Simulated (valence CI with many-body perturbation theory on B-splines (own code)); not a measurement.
**Energy levels of Mt96+**

Calculated by relativistic CI+MBPT: three valence electrons over a frozen Dirac-Fock core [Ne], radial functions for each j: 11 s, 11 p, 10 d, 8 f, 5 g, 2 h, with the one-electron correlation potential Σ1, the two-electron term Σ2, the three-electron term Σ3, Breit, model QED; selected CI, second order for the rest, scaled by the run's own slope (own B-spline code, finite nucleus).

No measured spectrum was set against this ion. As an estimate, large intervals hold to a few tenths of a per cent, small ones and those within an open d or f shell to about a per cent.

Levels 1 to 45 of 180, with energies above the lowest level, (3s^2 3p1/2) J=1/2. "Leading %" is the weight of the configuration and term that name the level; weights of strongly mixed levels are sums over their largest components and can fall short. In the jj column 3d3/2^4 stands for four electrons in 3d with j = 3/2. Lifetimes count E1, E2, E3, M1 and M2 decay at the calculated energies, and are blank where another channel may lead or the interval is too uncertain; long ones can be off by a factor of two.

| No. | Configuration | Term | J | E (eV) | Leading % | Lifetime | Second component | Leading jj |
| --- | --- | --- | --- | --- | --- | --- | --- | --- |
| 1 | 3s2 3p | 2P° | 1/2 | 0.0 | 100 |  |  | 3s^2 3p1/2 (100 %) |
| 2 | 3s 3p2 | 4P | 1/2 | 319.8 | 46 | 9.53 ps | 33 % 3s 3p2 2S | 3s 3p1/2^2 (100 %) |
| 3 | 3s2 3p | 2P° | 3/2 | 2594.1 | 99 | 6.89 ps |  | 3s^2 3p3/2 (99 %) |
| 4 | 3s 3p2 | 4P | 3/2 | 2857.7 | 84 | 992 fs | 12 % 3s 3p2 2D | 3s 3p1/2 3p3/2 (98 %) |
| 5 | 3s 3p2 | 2D | 5/2 | 2888.9 | 65 | 19.0 ps | 34 % 3s 3p2 4P | 3s 3p1/2 3p3/2 (100 %) |
| 6 | 3s2 3d | 2D | 3/2 | 2911.3 | 34 | 67.1 fs | 32 % 3s 3p2 2D | 3s 3p1/2 3p3/2 (65 %) |
| 7 | 3s 3p2 | 2P | 1/2 | 2939.0 | 67 | 7.01 fs | 32 % 3s 3p2 4P | 3s 3p1/2 3p3/2 (100 %) |
| 8 | 3s2 3d | 2D | 3/2 | 2992.0 | 63 | 4.80 fs | 23 % 3s 3p2 2D | 3s^2 3d3/2 (63 %) |
| 9 | 3s 3p 3d | 4F° | 3/2 | 3198.8 | 67 | 6.70 ps | 18 % 3s 3p 3d 2D° | 3s 3p1/2 3d3/2 (94 %) |
| 10 | 3s 3p 3d | 2F° | 5/2 | 3232.9 | 38 | 10.8 ps | 36 % 3s 3p 3d 4F° | 3s 3p1/2 3d3/2 (100 %) |
| 11 | 3p3 | 2P° | 3/2 | 3237.8 | 31 | 124 fs | 17 % 3p3 2D° | 3p1/2^2 3p3/2 (62 %) |
| 12 | 3s 3p 3d | 4D° | 1/2 | 3283.4 | 52 | 9.19 fs | 42 % 3s 3p 3d 2P° | 3s 3p1/2 3d3/2 (100 %) |
| 13 | 3s 3p 3d | 2P° | 3/2 | 3309.2 | 21 | 4.86 fs | 20 % 3s 3p 3d 4D° | 3s 3p1/2 3d3/2 (69 %) |
| 14 | 3s2 3d | 2D | 5/2 | 3448.9 | 99 | 378 fs |  | 3s^2 3d5/2 (99 %) |
| 15 | 3p2 3d | 2D | 3/2 | 3582.7 | 44 | 2.44 ps | 32 % 3p2 3d 4F | 3p1/2^2 3d3/2 (99 %) |
| 16 | 3s 3p 3d | 4P° | 5/2 | 3718.4 | 38 | 388 fs | 32 % 3s 3p 3d 4D° | 3s 3p1/2 3d5/2 (100 %) |
| 17 | 3s 3p 3d | 2F° | 7/2 | 3745.1 | 42 | 435 fs | 35 % 3s 3p 3d 4F° | 3s 3p1/2 3d5/2 (100 %) |
| 18 | 3s 3p 3d | 2F° | 5/2 | 3762.9 | 49 | 399 fs | 25 % 3s 3p 3d 2D° | 3s 3p1/2 3d5/2 (100 %) |
| 19 | 3s 3p 3d | 2P° | 3/2 | 3766.8 | 40 | 207 fs | 30 % 3s 3p 3d 2D° | 3s 3p1/2 3d5/2 (99 %) |
| 20 | 3p2 3d | 2D | 5/2 | 4097.1 | 37 | 388 fs | 18 % 3p2 3d 4D | 3p1/2^2 3d5/2 (99 %) |
| 21 | 3s 3p2 | 4P | 5/2 | 5470.2 | 65 | 28.9 fs | 34 % 3s 3p2 2D | 3s 3p3/2^2 (100 %) |
| 22 | 3s 3p2 | 2S | 1/2 | 5533.2 | 67 | 9.54 fs | 21 % 3s 3p2 4P | 3s 3p3/2^2 (100 %) |
| 23 | 3s 3p2 | 2P | 3/2 | 5544.7 | 57 | 4.71 fs | 32 % 3s 3p2 2D | 3s 3p3/2^2 (100 %) |
| 24 | 3p3 | 2D° | 5/2 | 5795.5 | 42 | 25.7 fs | 23 % 3s 3p 3d 4D° | 3s 3p3/2 3d3/2 (58 %) |
| 25 | 3p3 | 4S° | 3/2 | 5814.4 | 33 | 11.1 fs | 27 % 3p3 2D° | 3p1/2 3p3/2^2 (59 %) |
| 26 | 3s 3p 3d | 4P° | 1/2 | 5830.5 | 78 | 11.7 fs | 10 % 3s 3p 3d 4D° | 3s 3p3/2 3d3/2 (93 %) |
| 27 | 3s 3p 3d | 4D° | 3/2 | 5834.8 | 31 | 5.58 fs | 17 % 3p3 4S° | 3s 3p3/2 3d3/2 (69 %) |
| 28 | 3s 3p 3d | 2F° | 7/2 | 5841.8 | 49 | 12.6 fs | 42 % 3s 3p 3d 4F° | 3s 3p3/2 3d3/2 (100 %) |
| 29 | 3p3 | 2P° | 1/2 | 5845.8 | 63 | 8.93 fs | 20 % 3s 3p 3d 2P° | 3p1/2 3p3/2^2 (63 %) |
| 30 | 3p3 | 2D° | 5/2 | 5851.5 | 35 | 6.01 fs | 24 % 3s 3p 3d 4F° | 3s 3p3/2 3d3/2 (64 %) |
| 31 | 3s 3p 3d | 2D° | 3/2 | 5895.9 | 53 | 4.11 fs | 16 % 3s 3p 3d 4P° | 3s 3p3/2 3d3/2 (90 %) |
| 32 | 3s 3p 3d | 2F° | 5/2 | 5913.0 | 47 | 3.38 fs | 22 % 3p3 2D° | 3s 3p3/2 3d3/2 (77 %) |
| 33 | 3s 3p 3d | 2P° | 1/2 | 5929.1 | 48 | 3.20 fs | 29 % 3p3 2P° | 3s 3p3/2 3d3/2 (70 %) |
| 34 | 3p2 3d | 2F | 5/2 | 6124.5 | 43 | 20.8 fs | 32 % 3p2 3d 4F | 3p1/2 3p3/2 3d3/2 (86 %) |
| 35 | 3p2 3d | 4F | 3/2 | 6140.9 | 40 | 11.7 fs | 25 % 3p2 3d 4D | 3p1/2 3p3/2 3d3/2 (96 %) |
| 36 | 3p2 3d | 4D | 1/2 | 6147.2 | 80 | 9.32 fs | 16 % 3p2 3d 2P | 3p1/2 3p3/2 3d3/2 (99 %) |
| 37 | 3p2 3d | 2G | 7/2 | 6154.9 | 58 | 10.2 fs | 25 % 3p2 3d 2F | 3p1/2 3p3/2 3d3/2 (99 %) |
| 38 | 3s 3d2 | 4F | 3/2 | 6184.4 | 39 | 6.47 fs | 16 % 3s 3d2 2D | 3s 3d3/2^2 (58 %) |
| 39 | 3p2 3d | 4F | 5/2 | 6190.8 | 25 | 7.32 fs | 24 % 3p2 3d 2D | 3p1/2 3p3/2 3d3/2 (72 %) |
| 40 | 3p2 3d | 2P | 1/2 | 6198.0 | 25 | 9.89 fs | 24 % 3p2 3d 4P | 3p1/2 3p3/2 3d3/2 (71 %) |
| 41 | 3s 3d2 | 4F | 3/2 | 6225.7 | 30 | 4.19 fs | 27 % 3p2 3d 2D | 3p1/2 3p3/2 3d3/2 (61 %) |
| 42 | 3s 3d2 | 4F | 5/2 | 6248.7 | 22 | 3.51 fs | 17 % 3p2 3d 2F | 3s 3d3/2^2 (57 %) |
| 43 | 3s 3d2 | 4P | 1/2 | 6277.5 | 35 | 3.61 fs | 26 % 3s 3d2 2S | 3s 3d3/2^2 (70 %) |
| 44 | 3s 3p 3d | 4F° | 9/2 | 6279.6 | 100 | 11.9 ps |  | 3s 3p3/2 3d5/2 (100 %) |
| 45 | 3s 3p 3d | 2D° | 5/2 | 6315.7 | 44 | 47.9 fs | 39 % 3s 3p 3d 4P° | 3s 3p3/2 3d5/2 (100 %) |

The ionisation energy to 3s2 1S_0 of the next ion comes out as 18167 eV (NIST: 18200 ± 400 eV (theoretical)). All 180 levels together are meant to be complete up to 10476.1 eV.

Run time: the run behind this took 83 s of wall time on one thread of Arm Neoverse V1. The host was shared with other jobs, which can slow a run.
